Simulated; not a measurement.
Calculated with an electronic-structure code (gas phase, PBE0-D4/def2-TZVP geometries, no zero-point term in ΔE). CCSD(T)/CBS adds triple-zeta CCSD(T) − MP2 to the extrapolated MP2 energy (def2 sets, frozen cores). This one scheme is used for every species. DFT in def2-TZVPP. B3LYP here is the variant with VWN-RPA as its local correlation; programs differ in this. HSE06 is defined as in plane-wave codes. Each species was taken in one conformer, which may not be the lowest.

Reaction (ligand exchange at a B–N bond): `O/C=N/BF` + `B[SiH2]O` → `B[SiH2]OBF` + `N=CO`

`O/C=N/BF`:

Z-matrix (Å, degrees):
```
C
N 1 1.241
O 1 1.336 2 124.6
H 1 1.092 2 125.2 3 -179.8
B 2 1.386 1 152.7 3 -174.7
H 3 0.968 1 107.8 2 -0.2
F 5 1.335 2 120.0 1 -98.2
H 5 1.197 2 121.6 1 86.0
```

`B[SiH2]O`:

Cartesian coordinates in Å:
```
B 0.262 0.645 1.192
Si -0.211 0.070 -0.670
O 0.337 -1.419 -1.138
H 0.693 -0.093 2.031
H 0.065 1.780 1.517
H 0.325 1.015 -1.684
H -1.708 0.142 -0.732
H 0.236 -2.140 -0.515
```

`B[SiH2]OBF`:

Cartesian coordinates in Å:
```
B 1.084 1.123 1.445
Si -0.354 -0.060 0.712
O -0.564 0.111 -0.929
B -0.514 -0.737 -1.965
F -0.745 -0.261 -3.181
H 1.273 1.122 2.626
H 1.774 1.825 0.769
H -0.027 -1.484 1.017
H -1.658 0.264 1.352
H -0.269 -1.904 -1.847
```

`N=CO`:

Z-matrix (Å, degrees):
```
C
O 1 1.336
N 1 1.258 2 122.1
H 1 1.092 2 110.5 3 -180.0
H 2 0.968 1 106.6 3 -0.0
H 3 1.014 1 111.3 2 180.0
```

```csv
level,ΔE (kcal/mol),difference from CCSD(T)/CBS
LDA (SPW92),-11.4,4.3
PBE-D4,-12.0,3.7
revPBE-D4,-12.0,3.7
BLYP-D4,-12.9,2.8
r2SCAN-D4,-13.7,2.0
B97M-V,-14.6,1.1
B3LYP-D4,-13.9,1.8
r2SCANh-D4,-14.0,1.7
r2SCAN0-D4,-14.4,1.3
HSE06-D4,-13.2,2.5
BHLYP-D4,-15.6,0.1
CAM-B3LYP-D4,-14.7,1.0
ωB97X-V,-15.0,0.7
ωB97M-V,-14.8,0.9
B2PLYP,-14.6,1.1
PBE,-11.8,3.9
BLYP,-12.6,3.1
r2SCAN,-13.7,2.0
PBE0,-13.2,2.5
B3LYP,-13.6,2.1
r2SCANh,-14.0,1.7
r2SCAN0,-14.4,1.3
HSE06,-13.1,2.6
BHLYP,-15.3,0.4
CAM-B3LYP,-14.5,1.2
LC-ωPBE,-14.2,1.5
RPA@PBE/def2-TZVPP,-16.2,-0.5
HF/def2-SVP,-17.8,-2.1
MP2/def2-SVP,-16.4,-0.7
CCSD/def2-SVP,-17.3,-1.6
CCSD(T)/def2-SVP,-17.0,-1.3
HF/def2-TZVPP,-17.9,-2.2
MP2/def2-TZVPP,-15.2,0.5
SCS-MP2/def2-TZVPP,-15.8,-0.1
CCSD(T)/def2-TZVPP,-15.9,-0.2
HF/def2-QZVPP,-18.2,-2.5
SCS-MP2/def2-QZVPP,-15.8,-0.1
HF/CBS(def2),-18.2,-2.5
MP2/CBS(def2),-14.9,0.8
CCSD/CBS(def2),-16.0,-0.3
CCSD(T)/CBS,-15.7,0
```

What do rigid-rotor, harmonic-oscillator terms from PBE0-D4/def2-TZVP frequencies (298.15 K, 1 bar) make of the CCSD(T)/CBS value? (Best estimate.)

Computed: ΔZPE = +0.8 kcal/mol, ΔH = -15.1 kcal/mol, ΔS = -3 J/(mol·K), ΔG = -14.9 kcal/mol.

Largest T1 diagnostic among the species: 0.015.

From r2SCAN to r2SCAN0 (25 % exact exchange), in def2-TZVPP and without D4, ΔE moves by −0.7 kcal/mol. In def2-TZVPP, CCSD(T) changes the Hartree–Fock value by +1.9 kcal/mol (the triples alone add +0.4 kcal/mol) and MP2 changes it by +2.7 kcal/mol. At CCSD(T), def2-SVP lies −1.3 kcal/mol from the extrapolated value and def2-TZVPP −0.2 kcal/mol.

CCSD(T)/CBS has its own doubt, a few kJ/mol and more with outer-core shells, so smaller differences from it don't rank the levels.

Wall-clock times of runs on species here (6 to 10 atoms): BLYP-D4/def2-TZVPP single point (4 runs), 0.75 to 1.8 s each on 2 to 4 threads; PBE0-D4/def2-TZVPP single point (4 runs), 0.85 to 3.7 s each on 2 to 4 threads; B3LYP-D4/def2-TZVPP single point (4 runs), 1.1 to 6.5 s each on 2 to 4 threads; r2SCAN0-D4/def2-TZVPP single point (4 runs), 1.6 to 4 s each on 2 to 4 threads; MP2/def2-QZVPP single point (3 runs), 10 to 28 s each on 2 to 4 threads; CCSD(T)/def2-QZVPP single point, 9.2 min on 2 threads. They ran on Arm Neoverse N1 or Arm Neoverse V2 (where recorded). Some hosts were shared with other jobs. The program was a development build.
